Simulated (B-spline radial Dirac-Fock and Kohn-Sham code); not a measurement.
**The W-like isoelectronic sequence (74 electrons), Z = 74 to 87**

The computed values come from a radial B-spline solver: relaxed Dirac-Fock hole states (ΔSCF) with Breit and QED corrections and a finite nucleus. Binding energies in eV, tabulated ground configurations. Correlation energy is missing from these numbers.

| ion | configuration | 3p1/2 | 3d3/2 | 4d3/2 | 4f5/2 | outermost level | NIST ionisation energy |
| --- | --- | --- | --- | --- | --- | --- | --- |
| W | [Xe] 4f14 5d4 6s2 | 2585.2 | 1879.1 | 267.9 | 40.91 | 6.90 (6s) | 7.86403 |
| Re⁺ | [Xe] 4f14 5d5 6s1 | 2703.4 | 1968.5 | 294.9 | 59.42 | 14.64 (6s) | 16.6 ± 0.5 |
| Os²⁺ | [Xe] 4f14 5d6 | ? | ? | ? | ? | ? | ? |
| Ir³⁺ | [Xe] 4f14 5d6 | 2958.0 | 2162.0 | 359.6 | 106.7 | 42.05 (5d) | 40 ± 1.7 |
| Pt⁴⁺ | [Xe] 4f14 5d6 | 3095.1 | 2266.6 | 397.6 | 135.9 | 58.64 (5d) | 56 ± 1.9 |
| Au⁵⁺ | [Xe] 4f14 5d6 | 3237.4 | 2375.1 | 438.0 | 167.5 | 76.81 (5d) | 74 ± 2 |
| Hg⁶⁺ | [Xe] 4f14 5d6 | 3384.8 | 2487.2 | 480.7 | 201.2 | 96.47 (5d) | 93 ± 2 |
| Tl⁷⁺ | [Xe] 4f14 5d6 | 3537.4 | 2603.0 | 525.6 | 237.0 | 117.6 (5d) | 116 ± 2.1 |
| Pb⁸⁺ | [Xe] 4f14 5d6 | 3695.1 | 2722.4 | 572.6 | 274.9 | 140.0 (5d) | 138 ± 2.2 |
| Bi⁹⁺ | [Xe] 4f14 5d6 | 3858.0 | 2845.3 | 621.6 | 314.8 | 163.8 (5d) | 161.1 ± 2.2 |
| Po¹⁰⁺ | [Xe] 4f14 5d6 | 4026.0 | 2971.7 | 672.7 | 356.6 | 188.9 (5d) | 186 ± 2.4 |
| At¹¹⁺ | [Xe] 4f14 5d6 | 4199.4 | 3101.6 | 725.9 | 400.4 | 215.2 (5d) | 212 ± 2.5 |
| Rn¹²⁺ | [Xe] 4f14 5d6 | 4378.0 | 3235.0 | 781.0 | 446.1 | 242.9 (5d) | 240 ± 3 |
| Fr¹³⁺ | [Xe] 4f14 5d6 | 4562.0 | 3371.8 | 838.1 | 493.6 | 271.7 (5d) | 269 ± 3 |

Question: Fill in the row of Os²⁺.

Answer: 3p1/2 2826.2, 3d3/2 2061.4, 4d3/2 324.1, 4f5/2 79.97, outermost 27.20 (5d), NIST 25 ± 1.6 eV.

NIST's values are for the lowest levels; a dash marks a value that is missing or belongs to another shell. Their kind here: measured, semi-empirical, theoretical. Where a p, d or f shell is open in either ion the computed value averages over both j values and all terms, while the table refers to the lowest levels; that difference holds spin-orbit splitting (largest in heavy or highly charged ions), term energies where several electrons share open shells, and correlation, and it can reach 10 % or more.
